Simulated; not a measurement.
## Nudged elastic band run: CH4NSe, charge -1

Input file:

```yaml
crystal:
  periodic: [false, false, false]
  atoms:
    - { symbol: "N", position_ang: [-0.710246, 0.317277, -0.657034] }
    - { symbol: C, position_ang: [0.492407, 0.175232, 0.175504] }
    - { symbol: Se, position_ang: [0.541817, -1.415543, 1.327155] }
    - { symbol: H, position_ang: [-1.485219, 0.234471, 0.008643] }
    - { symbol: H, position_ang: [-0.785403, -0.582971, -1.141335] }
    - { symbol: H, position_ang: [0.580056, 1.09127, 0.789057] }
    - { symbol: H, position_ang: [1.366597, 0.180264, -0.50199] }
total_charge: -1
basis:
  gaussian: { orbitals: def2-SVP }
hamiltonian:
  xc: pbe0
  dispersion: d4
neb:
  order_check: false
  images: 7
  f_tol: 0.03
  max_iterations: 60
  final_atoms:
    - { symbol: "N", position_ang: [-0.25263917, 0.14041378, -0.56610126] }
    - { symbol: C, position_ang: [0.54750336, 0.47756529, 0.68703796] }
    - { symbol: Se, position_ang: [1.1602795, -1.34006453, 1.14271326] }
    - { symbol: H, position_ang: [-0.69431932, 0.95327775, -1.02491958] }
    - { symbol: H, position_ang: [-0.94368286, -0.6658287, -0.46213664] }
    - { symbol: H, position_ang: [-0.26585911, 0.71068601, 1.41383539] }
    - { symbol: H, position_ang: [0.4487266, -0.27604961, -1.19042912] }
  initial_path:
    images:
      - { positions_ang: [[-0.710246, 0.317277, -0.657034], [0.492407, 0.175232, 0.175504], [0.541817, -1.415543, 1.327155], [-1.485219, 0.234471, 0.008643], [-0.785403, -0.582971, -1.141335], [0.580056, 1.09127, 0.789057], [1.366597, 0.180264, -0.50199]] }
      - { positions_ang: [[-0.63688015, 0.24360041, -0.66814814], [0.49443362, 0.17763409, 0.23332773], [0.6462905, -1.43966028, 1.30605792], [-1.34211421, 0.40025499, -0.20903865], [-0.86498076, -0.60721161, -0.96616555], [0.46039319, 1.0243746, 0.89483733], [1.24286681, 0.2010078, -0.59087065]] }
      - { positions_ang: [[-0.56351431, 0.16992382, -0.67926228], [0.49646023, 0.18003618, 0.29115147], [0.75076401, -1.46377755, 1.28496085], [-1.19900941, 0.56603899, -0.42672031], [-0.94455852, -0.63145223, -0.7909961], [0.34073038, 0.95747919, 1.00061766], [1.11913662, 0.2217516, -0.6797513]] }
      - { positions_ang: [[-0.49014846, 0.09624723, -0.69037641], [0.49848685, 0.18243828, 0.3489752], [0.85523751, -1.48789483, 1.26386377], [-1.05590462, 0.73182298, -0.64440196], [-1.02413628, -0.65569284, -0.61582665], [0.22106757, 0.89058379, 1.106398], [0.99540644, 0.24249539, -0.76863194]] }
      - { positions_ang: [[-0.41678261, 0.02257064, -0.70149055], [0.50051346, 0.18484037, 0.40679893], [0.95971101, -1.5120121, 1.24276669], [-0.91279982, 0.89760698, -0.86208361], [-1.10371404, -0.67993346, -0.44065719], [0.10140475, 0.82368838, 1.21217833], [0.87167625, 0.26323919, -0.85751259]] }
      - { positions_ang: [[-0.37574675, 0.05203142, -0.66764323], [0.51226094, 0.2580216, 0.47685869], [1.00985313, -1.46902521, 1.21775333], [-0.85817969, 0.91152467, -0.9027926], [-1.06370625, -0.67640727, -0.44602706], [0.00958879, 0.79543779, 1.2625926], [0.76593884, 0.12841699, -0.94074172]] }
      - { positions_ang: [[-0.33471089, 0.08149221, -0.63379591], [0.52400841, 0.33120283, 0.54691844], [1.05999525, -1.42603831, 1.19273997], [-0.80355957, 0.92544236, -0.9435016], [-1.02369845, -0.67288108, -0.45139692], [-0.08222718, 0.7671872, 1.31300686], [0.66020142, -0.00640521, -1.02397086]] }
      - { positions_ang: [[-0.29367503, 0.110953, -0.59994858], [0.53575589, 0.40438406, 0.6169782], [1.11013737, -1.38305142, 1.16772661], [-0.74893944, 0.93936006, -0.98421059], [-0.98369065, -0.66935489, -0.45676678], [-0.17404314, 0.7389366, 1.36342113], [0.55446401, -0.14122741, -1.10719999]] }
      - { positions_ang: [[-0.25263917, 0.14041378, -0.56610126], [0.54750336, 0.47756529, 0.68703796], [1.1602795, -1.34006453, 1.14271326], [-0.69431932, 0.95327775, -1.02491958], [-0.94368286, -0.6658287, -0.46213664], [-0.26585911, 0.71068601, 1.41383539], [0.4487266, -0.27604961, -1.19042912]] }
```

Command:

```bash
$ dft run input.yaml --threads 1 --pin off --max-ram 2048MiB --backend cpu --events-out ev --progress --plain --runs-dir out
```

Output, in part (warnings, iteration lines, the closing report on the highest movable image, with atoms numbered from 0):

```
NEB end point (image 0): max|allowed force component| = 1.309e-2 eV/Å (the criterion of neb.relax_end_points is 1.000e-2)
NEB end point (image 8): max|allowed force component| = 6.304e-3 eV/Å (the criterion of neb.relax_end_points is 1.000e-2)
NEB iter   1: max|band force component| = 1.676e1 eV/Å  barrier→ = 4.2360 eV  barrier← = 1.0034 eV  Δτ_max = 0.1976 Å  (229 SCF iters)
NEB iter   2: max|band force component| = 2.757e0 eV/Å  barrier→ = 3.8991 eV  barrier← = 0.6665 eV  Δτ_max = 0.2000 Å  (201 SCF iters)
NEB iter   3: max|band force component| = 1.925e0 eV/Å  barrier→ = 3.8227 eV  barrier← = 0.5901 eV  Δτ_max = 0.1943 Å  (197 SCF iters)
NEB iter   4: max|band force component| = 1.040e0 eV/Å  barrier→ = 3.7949 eV  barrier← = 0.5623 eV  Δτ_max = 0.1046 Å  (193 SCF iters)
NEB iter   5: max|band force component| = 7.747e-1 eV/Å  barrier→ = 3.6956 eV  barrier← = 0.4630 eV  Δτ_max = 0.0456 Å  (192 SCF iters)
NEB iter   6: max|band force component| = 5.974e-1 eV/Å  barrier→ = 3.6681 eV  barrier← = 0.4355 eV  CI = image 6  Δτ_max = 0.1979 Å  (183 SCF iters)
NEB iter   7: max|band force component| = 1.331e0 eV/Å  barrier→ = 3.8607 eV  barrier← = 0.6281 eV  CI = image 6  Δτ_max = 0.0994 Å  (190 SCF iters)
NEB iter   8: max|band force component| = 1.061e0 eV/Å  barrier→ = 3.8844 eV  barrier← = 0.6517 eV  CI = image 6  Δτ_max = 0.0985 Å  (186 SCF iters)
NEB iter   9: max|band force component| = 5.214e-1 eV/Å  barrier→ = 3.8788 eV  barrier← = 0.6462 eV  CI = image 6  Δτ_max = 0.0302 Å  (190 SCF iters)
NEB iter  10: max|band force component| = 3.590e-1 eV/Å  barrier→ = 3.8516 eV  barrier← = 0.6190 eV  CI = image 6  Δτ_max = 0.0629 Å  (171 SCF iters)
NEB iter  11: max|band force component| = 6.050e-1 eV/Å  barrier→ = 3.7982 eV  barrier← = 0.5656 eV  CI = image 6  Δτ_max = 0.0315 Å  (174 SCF iters)
NEB iter  12: max|band force component| = 5.887e-1 eV/Å  barrier→ = 3.7665 eV  barrier← = 0.5339 eV  CI = image 6  Δτ_max = 0.0631 Å  (175 SCF iters)
NEB iter  13: max|band force component| = 7.065e-1 eV/Å  barrier→ = 3.6966 eV  barrier← = 0.4640 eV  CI = image 6  Δτ_max = 0.0630 Å  (183 SCF iters)
NEB iter  14: max|band force component| = 7.693e-1 eV/Å  barrier→ = 3.6390 eV  barrier← = 0.4064 eV  CI = image 6  Δτ_max = 0.1252 Å  (188 SCF iters)
NEB iter  15: max|band force component| = 9.944e-1 eV/Å  barrier→ = 3.5402 eV  barrier← = 0.3076 eV  CI = image 6  Δτ_max = 0.1294 Å  (198 SCF iters)
NEB iter  16: max|band force component| = 1.343e0 eV/Å  barrier→ = 3.5019 eV  barrier← = 0.2693 eV  CI = image 7  Δτ_max = 0.0629 Å  (201 SCF iters)
NEB iter  17: max|band force component| = 1.016e0 eV/Å  barrier→ = 3.5320 eV  barrier← = 0.2994 eV  CI = image 7  Δτ_max = 0.1244 Å  (195 SCF iters)
NEB iter  18: max|band force component| = 1.233e0 eV/Å  barrier→ = 3.5124 eV  barrier← = 0.2798 eV  CI = image 7  Δτ_max = 0.1260 Å  (204 SCF iters)
NEB iter  19: max|band force component| = 1.153e0 eV/Å  barrier→ = 3.4942 eV  barrier← = 0.2616 eV  CI = image 7  Δτ_max = 0.1246 Å  (205 SCF iters)
NEB iter  20: max|band force component| = 5.186e-1 eV/Å  barrier→ = 3.4882 eV  barrier← = 0.2556 eV  CI = image 7  Δτ_max = 0.2000 Å  (204 SCF iters)
NEB iter  21: max|band force component| = 1.145e0 eV/Å  barrier→ = 3.4870 eV  barrier← = 0.2544 eV  CI = image 7  Δτ_max = 0.0994 Å  (208 SCF iters)
NEB iter  22: max|band force component| = 5.399e-1 eV/Å  barrier→ = 3.4865 eV  barrier← = 0.2539 eV  CI = image 7  Δτ_max = 0.2000 Å  (198 SCF iters)
NEB iter  23: max|band force component| = 1.334e0 eV/Å  barrier→ = 3.4861 eV  barrier← = 0.2535 eV  CI = image 7  Δτ_max = 0.0995 Å  (208 SCF iters)
NEB iter  24: max|band force component| = 1.736e0 eV/Å  barrier→ = 3.4861 eV  barrier← = 0.2535 eV  CI = image 7  Δτ_max = 0.0504 Å  (200 SCF iters)
NEB iter  25: max|band force component| = 1.506e0 eV/Å  barrier→ = 3.4861 eV  barrier← = 0.2535 eV  CI = image 7  Δτ_max = 0.0499 Å  (191 SCF iters)
NEB iter  26: max|band force component| = 1.335e0 eV/Å  barrier→ = 3.4861 eV  barrier← = 0.2535 eV  CI = image 7  Δτ_max = 0.1036 Å  (194 SCF iters)
NEB iter  27: max|band force component| = 4.636e-1 eV/Å  barrier→ = 3.4861 eV  barrier← = 0.2534 eV  CI = image 7  Δτ_max = 0.1002 Å  (200 SCF iters)
NEB iter  28: max|band force component| = 4.945e-1 eV/Å  barrier→ = 3.4861 eV  barrier← = 0.2534 eV  CI = image 7  Δτ_max = 0.0501 Å  (194 SCF iters)
NEB iter  29: max|band force component| = 2.562e-1 eV/Å  barrier→ = 3.4860 eV  barrier← = 0.2534 eV  CI = image 7  Δτ_max = 0.0501 Å  (189 SCF iters)
NEB iter  30: max|band force component| = 2.626e-1 eV/Å  barrier→ = 3.4860 eV  barrier← = 0.2534 eV  CI = image 7  Δτ_max = 0.0250 Å  (189 SCF iters)
NEB iter  31: max|band force component| = 1.885e-1 eV/Å  barrier→ = 3.4860 eV  barrier← = 0.2534 eV  CI = image 7  Δτ_max = 0.0250 Å  (183 SCF iters)
NEB iter  32: max|band force component| = 1.995e-1 eV/Å  barrier→ = 3.4860 eV  barrier← = 0.2534 eV  CI = image 7  Δτ_max = 0.0251 Å  (178 SCF iters)
NEB iter  33: max|band force component| = 2.534e-1 eV/Å  barrier→ = 3.4860 eV  barrier← = 0.2534 eV  CI = image 7  Δτ_max = 0.0503 Å  (179 SCF iters)
NEB iter  34: max|band force component| = 3.904e-1 eV/Å  barrier→ = 3.4860 eV  barrier← = 0.2534 eV  CI = image 7  Δτ_max = 0.0507 Å  (193 SCF iters)
NEB iter  35: max|band force component| = 4.526e-1 eV/Å  barrier→ = 3.4860 eV  barrier← = 0.2534 eV  CI = image 7  Δτ_max = 0.1028 Å  (189 SCF iters)
NEB iter  36: max|band force component| = 5.337e-1 eV/Å  barrier→ = 3.4860 eV  barrier← = 0.2534 eV  CI = image 7  Δτ_max = 0.0510 Å  (201 SCF iters)
NEB iter  37: max|band force component| = 3.707e-1 eV/Å  barrier→ = 3.4860 eV  barrier← = 0.2534 eV  CI = image 7  Δτ_max = 0.0498 Å  (187 SCF iters)
NEB iter  38: max|band force component| = 2.796e-1 eV/Å  barrier→ = 3.4860 eV  barrier← = 0.2534 eV  CI = image 7  Δτ_max = 0.0501 Å  (188 SCF iters)
NEB iter  39: max|band force component| = 1.533e-1 eV/Å  barrier→ = 3.4860 eV  barrier← = 0.2534 eV  CI = image 7  Δτ_max = 0.0497 Å  (196 SCF iters)
NEB iter  40: max|band force component| = 2.520e-1 eV/Å  barrier→ = 3.4860 eV  barrier← = 0.2534 eV  CI = image 7  Δτ_max = 0.0250 Å  (191 SCF iters)
NEB iter  41: max|band force component| = 2.219e-1 eV/Å  barrier→ = 3.4860 eV  barrier← = 0.2534 eV  CI = image 7  Δτ_max = 0.0250 Å  (185 SCF iters)
NEB iter  42: max|band force component| = 3.375e-1 eV/Å  barrier→ = 3.4860 eV  barrier← = 0.2534 eV  CI = image 7  Δτ_max = 0.0509 Å  (186 SCF iters)
NEB iter  43: max|band force component| = 5.345e-1 eV/Å  barrier→ = 3.4860 eV  barrier← = 0.2534 eV  CI = image 7  Δτ_max = 0.0994 Å  (204 SCF iters)
NEB iter  44: max|band force component| = 8.307e-1 eV/Å  barrier→ = 3.4860 eV  barrier← = 0.2534 eV  CI = image 7  Δτ_max = 0.2000 Å  (205 SCF iters)
NEB iter  45: max|band force component| = 4.926e0 eV/Å  barrier→ = 3.4860 eV  barrier← = 0.2534 eV  CI = image 7  Δτ_max = 0.0997 Å  (207 SCF iters)
NEB iter  46: max|band force component| = 6.320e-1 eV/Å  barrier→ = 3.4860 eV  barrier← = 0.2534 eV  CI = image 7  Δτ_max = 0.1893 Å  (194 SCF iters)
NEB iter  47: max|band force component| = 4.061e-1 eV/Å  barrier→ = 3.4860 eV  barrier← = 0.2534 eV  CI = image 7  Δτ_max = 0.1847 Å  (203 SCF iters)
NEB iter  48: max|band force component| = 1.026e0 eV/Å  barrier→ = 3.4860 eV  barrier← = 0.2534 eV  CI = image 7  Δτ_max = 0.1019 Å  (205 SCF iters)
NEB iter  49: max|band force component| = 2.216e-1 eV/Å  barrier→ = 3.4860 eV  barrier← = 0.2534 eV  CI = image 7  Δτ_max = 0.2000 Å  (196 SCF iters)
NEB iter  50: max|band force component| = 1.527e0 eV/Å  barrier→ = 3.4860 eV  barrier← = 0.2534 eV  CI = image 7  Δτ_max = 0.0967 Å  (199 SCF iters)
NEB iter  51: max|band force component| = 3.251e-1 eV/Å  barrier→ = 3.4860 eV  barrier← = 0.2534 eV  CI = image 7  Δτ_max = 0.0612 Å  (194 SCF iters)
NEB iter  52: max|band force component| = 1.261e-1 eV/Å  barrier→ = 3.4860 eV  barrier← = 0.2534 eV  CI = image 7  Δτ_max = 0.0407 Å  (198 SCF iters)
NEB iter  53: max|band force component| = 2.217e-1 eV/Å  barrier→ = 3.4860 eV  barrier← = 0.2534 eV  CI = image 7  Δτ_max = 0.0208 Å  (189 SCF iters)
NEB iter  54: max|band force component| = 9.980e-2 eV/Å  barrier→ = 3.4860 eV  barrier← = 0.2534 eV  CI = image 7  Δτ_max = 0.0420 Å  (184 SCF iters)
NEB iter  55: max|band force component| = 4.229e-1 eV/Å  barrier→ = 3.4860 eV  barrier← = 0.2534 eV  CI = image 7  Δτ_max = 0.0207 Å  (168 SCF iters)
NEB iter  56: max|band force component| = 4.551e-2 eV/Å  barrier→ = 3.4860 eV  barrier← = 0.2534 eV  CI = image 7  Δτ_max = 0.0200 Å  (165 SCF iters)
NEB iter  57: max|band force component| = 1.857e-2 eV/Å  barrier→ = 3.4860 eV  barrier← = 0.2534 eV  CI = image 7  Δτ_max = 0.0000 Å  (352 SCF iters)
Total energy: -67918.20325432 eV, -2495.9479329846 hartree
Atom 0 at    -0.353914     0.185801    -0.706183 Å, force    -0.000005     0.000001    -0.000006 eV/Å
Atom 1 at     0.782298     0.465827     0.912700 Å, force    -0.000004     0.000001    -0.000000 eV/Å
Atom 2 at     1.090398    -1.412313     1.236234 Å, force     0.000006     0.000001    -0.000001 eV/Å
Atom 3 at    -0.881917     0.881178    -1.246979 Å, force     0.000004     0.000002     0.000001 eV/Å
Atom 4 at    -0.920629    -0.632698    -0.460900 Å, force    -0.000002     0.000002    -0.000001 eV/Å
Atom 5 at    -0.139348     0.688489     1.519199 Å, force     0.000000    -0.000001     0.000001 eV/Å
Atom 6 at     0.423121    -0.176284    -1.254072 Å, force     0.000001    -0.000005     0.000006 eV/Å
Dipole moment:    -0.683697    -0.110749    -0.692583 e Å
```

The forces met the threshold. The profile has 2 maxima (images 2, 7) with wells between them (image 4): this band takes more than one step, which may be the mechanism or a detour left from its start path. Neighbouring images differ by up to 2.4 eV, so the band resolves the path poorly. A vibrational analysis at the climbing image gives one clearly imaginary mode, 335i cm⁻¹: a first-order saddle point. The orbitals stay closed-shell, which can raise the energy where a bond breaks towards radicals; this wasn't checked here. Limits of this set-up: an anion without diffuse functions, the dipole of an ion depends on the origin.

Final band (atoms are numbered from 1 in the order of the input):

| image | path coordinate (Å) | energy (kJ/mol) | C2–H7 (Å) | N1–H7 (Å) |
| --- | --- | --- | --- | --- |
| 0 | 0.00 | 0.0 | 1.11 | 2.09 |
| 1 | 0.91 | 38.4 | 1.08 | 1.99 |
| 2 | 1.81 | 267.9 | 1.11 | 1.75 |
| 3 | 2.72 | 243.4 | 1.88 | 1.06 |
| 4 | 3.62 | 240.2 | 2.05 | 1.05 |
| 5 | 4.53 | 250.7 | 2.16 | 1.03 |
| 6 | 5.43 | 295.2 | 2.55 | 1.02 |
| 7 | 6.34 | 336.4 | 2.29 | 1.02 |
| 8 | 6.87 | 311.9 | 2.03 | 1.03 |

Time of the run: 10 min on 1 thread of Intel(R) Xeon(R) 6975P-C (Granite Rapids), on a shared host, peak memory 0.18 GiB.
